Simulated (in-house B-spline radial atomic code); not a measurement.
# Ionising Rn V (Rn4+) with different functionals

Computed with an all-electron radial atomic-structure program (B-spline basis): scalar-relativistic (spin-free X2C) Hamiltonian, Fermi nucleus of rms radius 5.6915 fm, spin-polarised at highest spin, spherical fractional occupations for the functionals, and exact exchange of hybrids averaged over the configuration. The ionisation energy is the difference of two self-consistent energies, [Xe] 4f14 5d10 6s2 6p2 → [Xe] 4f14 5d10 6s2 6p1, without Breit or QED terms; ε is the level of the shell that loses the electron (its least bound occupied spin orbital). There is no spin-orbit coupling in this Hamiltonian.

```
   method                    rung  ΔSCF (eV)  -ε(6p) (eV)
     PBE0           global hybrid      50.84        47.09
    B3LYP           global hybrid      50.88        46.77
    TPSSh           global hybrid      50.74        46.23
   M06-2X           global hybrid      51.14        49.17
BHandHLYP           global hybrid      50.76        48.27
  r2SCAN0           global hybrid      51.05        47.39
    B97-1           global hybrid      50.61        46.66
    HSE06  range-separated hybrid      50.80        46.62
    wB97X  range-separated hybrid      50.47        49.24
CAM-B3LYP  range-separated hybrid      50.91        48.50
  LC-wPBE  range-separated hybrid      50.90        50.03
```

(1) Among the functionals, which spreads more, the ΔSCF values or the orbital energies?

(2) How do they compare with the NIST value?

## Answers

(1) The orbital energies: ΔSCF values span about 0.67 eV and the orbital energies 3.81 eV; here energy differences depend much less on the functional than eigenvalues do.

(2) NIST lists 53 eV ± 1.9 (tabulated theory, ground level to ground level). Errors run from -2.43 to -1.76 eV; all lie within about twice that uncertainty, so the table can't rank the methods.

Time and hardware: 11 timed runs behind this took 0.58 to 4.8 s of wall time each (median 0.78 s), on one thread (processor not recorded).
